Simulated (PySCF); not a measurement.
Species: In(NCMe)Me3, C₅H₁₂InN.
SMILES: `CC#[N]->[In]([CH3])([CH3])[CH3]`

The closed-shell ground state was solved at several levels (PySCF, density fitting, gas phase). Geometry: PBE0-D3(BJ)/def2-SVP; no solvent, vibrations or thermal averaging. Atoms past krypton carry effective core potentials; spin–orbit coupling is left out.

| level | basis functions | HOMO (eV) | LUMO (eV) | gap (eV) | dipole (D) |
| --- | --- | --- | --- | --- | --- |
| KT2/pcSseg-1 (def2-TZVP on In) | 212 | -5.17 | -1.20 | 3.97 | 6.60 |
| PBE0/pcSseg-1 (def2-TZVP on In) | 212 | -6.23 | -0.16 | 6.07 | 6.75 |

Problem. Estimate the row for PBE0/def2-SVPD, a basis of 248 functions; the other rows only guide the guess.

Solution. HOMO -6.30 eV, LUMO -0.25 eV, gap 6.05 eV, dipole 6.79 D.

Problem. Over all these levels, which gives the widest orbital gap and which the narrowest?

Solution. PBE0/pcSseg-1 (def2-TZVP on In) (global hybrid, 25 % exact exchange) has the widest, 6.07 eV, and KT2/pcSseg-1 (def2-TZVP on In) (GGA) the narrowest, 3.97 eV. The two share the basis. From the narrowest to the widest the HOMO moves by -1.06 eV and the LUMO by +1.04 eV.

Problem. How far do the dipole and the HOMO energy spread over the levels?

Solution. The dipole runs from 6.60 to 6.79 D (mean 6.71 D) and the HOMO from -6.30 to -5.17 eV.

Wall times with 19 atoms in the input: PBE0/pcSseg-1 In:def2-TZVP NMR shielding, 47 s; KT2/pcSseg-1 In:def2-TZVP NMR shielding, 53 s; TDDFT PBE0/def2-SVPD, 72 s. They ran on one thread of Arm Neoverse V1. The times give a sense of scale, and aren't a controlled comparison. The hosts were shared, so the times are rough.
